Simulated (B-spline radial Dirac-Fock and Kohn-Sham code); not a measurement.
Method: the Dirac equation of a negative muon with reduced mass in the field of a spherical finite nucleus, with the Uehling potential to all orders; nuclear polarisation, deformation, hyperfine structure, self-energy, higher-order vacuum polarisation, relativistic recoil and electron screening are left out. Computed with an atomic code on a B-spline grid. The nuclear charge is a Gaussian distribution.

**Question.** A muonic atom of atomic mass 267.12 u emits these computed lines: 2p3/2 → 1s1/2 7608 keV, 3d5/2 → 2p3/2 3676 keV, 4f7/2 → 3d5/2 1511 keV, 5g9/2 → 4f7/2 698.5 keV. Which element is it, and what rms charge radius was used?

**Answer.** Rutherfordium (Z = 104, nuclide ²⁶⁷Rf); the high transitions hardly feel the nucleus and fix Z. The 2p → 1s line lies 21330 keV below the value for a point nucleus without QED, which for this nuclear model gives a radius near 5.95 fm (5.9532 fm was used).
